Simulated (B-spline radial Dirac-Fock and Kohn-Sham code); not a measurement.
## Compton profile of Am⁵⁶⁺

System: Am⁵⁶⁺, configuration [Kr] 4d3.

The computed values come from a B-spline atomic structure program: the impulse approximation on configuration-average Dirac-Fock orbitals. pz is in atomic units of momentum; subshell profiles are per electron, for a selection of subshells; open shells are spread over both j values by their weights.

| pz | J total | J 1s1/2 | J 2p1/2 | J 3p1/2 | J 4d5/2 |
| --- | --- | --- | --- | --- | --- |
| 0 | 1.405 | 0.00706 | 0.0121 | 0.0318 | 0.0479 |
| 0.5 | 1.402 | 0.00706 | 0.0121 | 0.0318 | 0.0479 |
| 0.6 | 1.401 | 0.00706 | 0.0121 | 0.0318 | 0.0479 |
| 0.8 | 1.397 | 0.00706 | 0.0121 | 0.0318 | 0.0479 |
| 1 | 1.393 | 0.00705 | 0.0121 | 0.0318 | 0.0479 |
| 1.2 | 1.388 | 0.00705 | 0.0121 | 0.0317 | 0.0479 |
| 1.4 | 1.382 | 0.00705 | 0.0121 | 0.0317 | 0.0479 |
| 1.6 | 1.375 | 0.00705 | 0.0121 | 0.0317 | 0.0479 |
| 1.8 | 1.367 | 0.00705 | 0.0121 | 0.0317 | 0.0479 |
| 2 | 1.358 | 0.00705 | 0.0121 | 0.0317 | 0.0479 |
| 2.5 | 1.331 | 0.00705 | 0.0121 | 0.0317 | 0.0478 |
| 3 | 1.298 | 0.00704 | 0.0121 | 0.0316 | 0.0477 |
| 4 | 1.216 | 0.00703 | 0.0121 | 0.0314 | 0.0470 |
| 5 | 1.118 | 0.00701 | 0.0121 | 0.0309 | 0.0451 |
| 7 | 0.9080 | 0.00697 | 0.0121 | 0.0292 | 0.0369 |
| 10 | 0.6620 | 0.00688 | 0.0120 | 0.0241 | 0.0186 |
| 15 | 0.4322 | 0.00668 | 0.0115 | 0.0129 | 0.00383 |
| 20 | 0.2798 | 0.00640 | 0.0106 | 0.00509 | 0.00300 |
| 30 | 0.1232 | 0.00570 | 0.00792 | 0.00125 | 0.00149 |
| 40 | 0.06220 | 0.00490 | 0.00517 | 0.00116 | 0.000421 |
| 60 | 0.02115 | 0.00336 | 0.00187 | 0.000582 | 3.38e-05 |
| 100 | 0.005128 | 0.00140 | 0.000278 | 8.76e-05 | < 1e-6 |

J(0) = 1.405. The 4p3/2 subshell gives the largest part, 18 %.

Mean momentum ⟨p⟩ by subshell (a.u.): 1s1/2 119, 2s1/2 42.1, 2p1/2 54.5, 2p3/2 43.0, 3s1/2 21.1, 3p1/2 25.1, 3p3/2 21.7, 3d3/2 25.9, 3d5/2 24.9, 4s1/2 12.8, 4p1/2 14.3, 4p3/2 13.1, 4d3/2 14.8, 4d5/2 14.5.
